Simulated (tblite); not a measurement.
Compound: C₆H₁₂N₂ (charge +1 and doublet state).
Z-matrix (Å and degrees, GFN2-xTB geometry), rows numbered from 1:
```
C 
C   1  1.5221
C   2  1.5276  1  112.10
C   3  1.4952  2  106.31  1   -93.07
N   4  1.2369  3  125.31  2   169.96
C   4  1.5142  3  109.41  2    -9.80
C   2  1.5551  1  113.67  3  -116.47
N   7  1.3998  2  115.64  1   -37.10
H   1  1.0871  2  109.42  3   -61.33
H   1  1.0878  2  111.90  3    57.81
H   1  1.0869  2  111.10  3  -179.65
H   2  1.0930  1  108.50  3   123.16
H   3  1.0927  2  111.78  1   149.76
H   3  1.0899  2  113.21  1    28.47
H   5  1.0085  4  127.84  3   178.47
H   6  1.0903  4  113.04  3  -136.58
H   6  1.0934  4  108.42  3   103.86
H   7  1.0938  2  109.48  1  -160.79
H   8  1.0076  7  119.25  2    51.85
H   8  1.0057  7  120.85  2  -146.98
```

All values are computed: GFN2-xTB (tblite) harmonic vibrations without scaling, gas phase. This tight-binding method is rough: wavenumbers can miss measured ones by several per cent, in bad cases by 10 to 20. One conformer, not necessarily the lowest. Open shells enter through the occupations alone, without spin polarisation, and single modes of such species can be off by tens of per cent.

Harmonic wavenumbers (cm⁻¹): 68.4, 116.3, 181.6, 234.3, 279.5, 301.2, 342.5, 372.1, 427.9, 438.9, 487.4, 532.0, 636.2, 702.3, 801.0, 824.2, 846.9, 872.8, 896.8, 938.1, 963.4, 1004.9, 1030.2, 1047.3, 1091.9, 1103.6, 1133.1, 1181.2, 1196.8, 1211.2, 1217.4, 1242.2, 1252.5, 1293.2, 1322.1, 1400.8, 1407.6, 1419.0, 1436.9, 1477.7, 1492.8, 1780.5, 2954.7, 2960.5, 2968.2, 2973.9, 3003.9, 3011.3, 3037.2, 3050.9, 3059.8, 3432.4, 3451.0, 3514.7.

A = 3218, B = 1723, C = 1323 MHz; mass 112.100 u (most abundant isotopes); point group C1, symmetry number 1; spin multiplicity 2.

What is the zero-point energy?

½Σν̃ = 37713 cm⁻¹ = 107.83 kcal/mol.

What is S at 298.15 K and 1 bar for an ideal gas of classical rigid rotors and harmonic oscillators?

Translation 40.08, rotation 28.17, vibration 22.31, spin (R ln 2) 1.38: S = 91.9 cal/(mol K).

And Cp and H(298.15 K) − H(0)?

Cp = 36.70 cal/(mol K), of which vibrations give 28.75 (their classical limit is 54 R = 107.3); H(298.15 K) − H(0) = 6.24 kcal/mol without the zero-point energy, 3.87 from vibrations.

Which modes carry the vibrational entropy at 298.15 K?

68.4 cm⁻¹: 4.20; 116.3 cm⁻¹: 3.16; 181.6 cm⁻¹: 2.31; 234.3 cm⁻¹: 1.85; 279.5 cm⁻¹: 1.54; 301.2 cm⁻¹: 1.41 cal/(mol K); the other 48 give 7.84 together.

Blend soft modes into free rotors: weight 1/[1 + (100 cm⁻¹/ν̃)⁴] for the oscillator and the rest for a rotor with moment μB/(μ + B), μ = h/(8π²ν), B = 10⁻⁴⁴ kg m². What vibrational entropy results?

21.37 cal/(mol K) in place of 22.31, which changes −T·S at 298.15 K by +0.28 kcal/mol.

Hindered rotation and anharmonicity are outside this model. Other conformers, if any are populated, would add a mixing term that is left out. The structure is chiral; the term R ln 2 for an equal mix with its mirror image is left out.

Run time: the GFN2-xTB harmonic vibrations run behind this (20 atoms in its input) took 0.75 s (wall time) on one thread of Arm Neoverse V1, with a peak memory of 0.18 GiB. The host was shared with other jobs.
